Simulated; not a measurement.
C₁₀H₁₆CrN₂O₂⁺, that is trans-Cr(acnac)2 with one electron fewer. The state is a quartet with charge 1. Geometry PBE-D4/def2-SVP, that of the neutral quintet; atoms count from 1.

```xyz
31

Cr   -0.001    0.000    0.000
O     0.386    1.612    1.037
C     0.828    1.714    2.247
C     1.015    3.132    2.738
C     1.131    0.633    3.092
C     0.995   -0.740    2.737
C     1.362   -1.793    3.761
N     0.557   -1.130    1.546
H     1.390    3.183    3.776
H     1.722    3.666    2.069
H     0.050    3.677    2.673
H     1.500    0.861    4.100
H     1.718   -1.351    4.709
H     2.160   -2.456    3.365
H     0.486   -2.437    3.985
H     0.511   -2.151    1.432
O    -0.388   -1.613   -1.036
C    -0.831   -1.714   -2.246
C    -1.019   -3.132   -2.737
C    -1.134   -0.632   -3.091
C    -0.996    0.740   -2.736
C    -1.356    1.793   -3.763
N    -0.559    1.130   -1.545
H    -1.400   -3.183   -3.773
H    -0.053   -3.676   -2.678
H    -1.722   -3.667   -2.065
H    -1.504   -0.860   -4.099
H    -1.749    1.352   -4.697
H    -0.466    2.407   -4.016
H    -2.123    2.486   -3.355
H    -0.511    2.151   -1.431
```

Single mean-field runs in def2-TZVP are fitted with def2-universal-jkfit. The charge 1 quartet is spin-contaminated (final ⟨S²⟩ up to 4.15, 3.75 for a pure state).

(1) Estimate the Mulliken populations of the heavy atoms from the PBE0/def2-TZVP orbitals of the program.

(2) Where does the spin sit?

(3) And the Mayer bond orders between heavy atoms (over 0.3)?

Results:

(1) 
| atom | charge (e) | spin (α − β) | d electrons |
| --- | --- | --- | --- |
| Cr1 | 0.79 | 3.74 | 4.35 |
| O2 | -0.47 | -0.12 | – |
| C3 | 0.45 | 0.04 | – |
| C4 | -0.39 | 0.00 | – |
| C5 | -0.42 | -0.17 | – |
| C6 | 0.35 | 0.09 | – |
| C7 | -0.42 | -0.01 | – |
| N8 | -0.42 | -0.23 | – |
| O17 | -0.47 | -0.12 | – |
| C18 | 0.45 | 0.04 | – |
| C19 | -0.39 | 0.00 | – |
| C20 | -0.42 | -0.17 | – |
| C21 | 0.35 | 0.09 | – |
| C22 | -0.42 | -0.01 | – |
| N23 | -0.42 | -0.23 | – |
Mulliken values depend strongly on the basis.

(2) Summed by element: Cr 3.74, O -0.25, C -0.10, N -0.45, H 0.06, of 3 unpaired in all. Largest on single atoms: Cr1 3.74, N8 -0.23, N23 -0.23.

(3) Cr1–O2 0.66 (1.96 Å); Cr1–N8 0.71 (1.99 Å); Cr1–O17 0.66 (1.96 Å); Cr1–N23 0.71 (1.99 Å); O2–C3 1.24 (1.29 Å); C3–C4 0.98 (1.51 Å); C3–C5 1.40 (1.41 Å); C5–C6 1.36 (1.42 Å); C6–C7 0.97 (1.51 Å); C6–N8 1.35 (1.33 Å); O17–C18 1.24 (1.29 Å); C18–C19 0.98 (1.51 Å); C18–C20 1.40 (1.41 Å); C20–C21 1.36 (1.42 Å); C21–C22 0.97 (1.51 Å); C21–N23 1.35 (1.33 Å).
